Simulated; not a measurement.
Reaction (redistribution): `[O]=[Mo]([OH])([F])([Cl])[Cl]` + `C[Se][SiH2]Cl` → `[O]=[Mo]([F])([Cl])([Cl])[Cl]` + `C[Se][SiH2]O`

Gas-phase electronic energies from the program, PBE0-D4/def2-TZVP geometries. CBS: MP2 limit from def2 TZ/QZ plus the TZ coupled-cluster correction, frozen cores. Functionals use def2-TZVPP. B3LYP here is the variant with VWN-RPA as its local correlation; programs differ in this. Elements past krypton have def2 core potentials. For Mo, Se outer-core shells are correlated without core-valence functions, which leaves a few kJ/mol of doubt a bond. Scalar relativity is left out up to krypton. Each species was taken in one conformer, which may not be the lowest.

CCSD(T)/CBS gives -4.4 kJ/mol.

**Question.** Another level gave -7.7 kJ/mol. Which?
A. MP2/def2-TZVPP
B. B3LYP/def2-TZVPP
C. PBE-D4/def2-TZVPP
D. B2PLYP/def2-TZVPP

**Answer.** D. B2PLYP -7.7, PBE-D4 0.5, MP2/def2-TZVPP -14.4, B3LYP -3.5 kJ/mol.

Largest T1 diagnostic among the species: 0.024, so the coupled-cluster value is less sure than usual.

CCSD(T)/CBS has its own doubt, a few kJ/mol and more with outer-core shells, so smaller differences from it don't rank the levels.

Wall-clock times of runs on species here (6 to 10 atoms): PBE-D4/def2-TZVPP single point (4 runs), 1.7 to 3.7 s each; CCSD(T)/def2-TZVPP single point (4 runs), 82 s to 7.7 min each. They ran on 4 threads of Arm Neoverse V1 or Arm Neoverse V2 (where recorded). Some hosts were shared, and the program was a development build.
